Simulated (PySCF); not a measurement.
An unknown gives this computed stick spectrum. Theory: PySCF 2.14.0, density-fitted response routines, TDDFT wB97X-D/def2-SVPD, vertical, gas phase, core orbitals frozen in the response. Geometries: PBE0-D3(BJ)/def2-SVP, one conformer each.

```tsv
state	E (eV)	f
S1	5.07	0.0001
S2	5.67	0.394
S3	6.36	0.281
S4	7.46	0.0069
S5	7.47	0.060
S6	7.49	0.238
S7	7.83	0.0001
S8	8.32	0.0001
S9	8.35	0.022
S10	8.35	0.018
```

Triplets computed (Tamm–Dancoff): 3.88, 4.18, 4.70, 5.40 eV.

Question: Which candidate is it? All have the formula C5H6O2.
A. `C1C(=O)CC(=O)C1`
B. `OCC1=CC=CO1`
C. `C=COC(=O)C=C`
D. `C=CC(=C)OC=O`

Answer: C. Its S1 lies at 5.07 eV; the nearest of the others has S1 at 5.64 eV. S1 is HOMO-2→LUMO (94%). Löwdin shares by element: HOMO carbon 64% or more, oxygen 19% or more (atoms not listed hold the other 17%); LUMO carbon 64% or more, oxygen 13% or more (atoms not listed hold the other 23%). At the same level the other candidates give, for their lowest levels:
- `O=C1CCC(=O)C1`: 4.08 eV (f 0.000); 4.39 eV (f 0.000); 6.27 eV (f 0.001); 6.52 eV (f 0.001); 7.19 eV (f 0.007); T1 3.65 eV; HOMO -9.25, LUMO 0.33 eV
- `C=CC(=C)OC=O`: 5.64 eV (f 0.010); 5.74 eV (f 0.392); 6.35 eV (f 0.231); 7.01 eV (f 0.000); 7.07 eV (f 0.106); T1 3.30 eV; HOMO -8.81, LUMO 0.52 eV
- `OCc1ccco1`: 6.13 eV (f 0.233); 6.76 eV (f 0.005); 6.98 eV (f 0.001); 7.31 eV (f 0.003); 7.50 eV (f 0.045); T1 4.04 eV; HOMO -8.53, LUMO 1.70 eV

Conformer computed: `[CH2:1]=[CH:2][O:3][C:4](=[O:5])[CH:6]=[CH2:7]`: C1–C2–O3–C4 179°, C2–O3–C4–O5 1°, O3–C4–C6–C7 180°.

Timing: 4 timed runs behind this (TDDFT wB97X-D/def2-SVPD; inputs of 13 atoms) took 45 s to 1.7 min of wall time each, on one thread (processor not recorded).
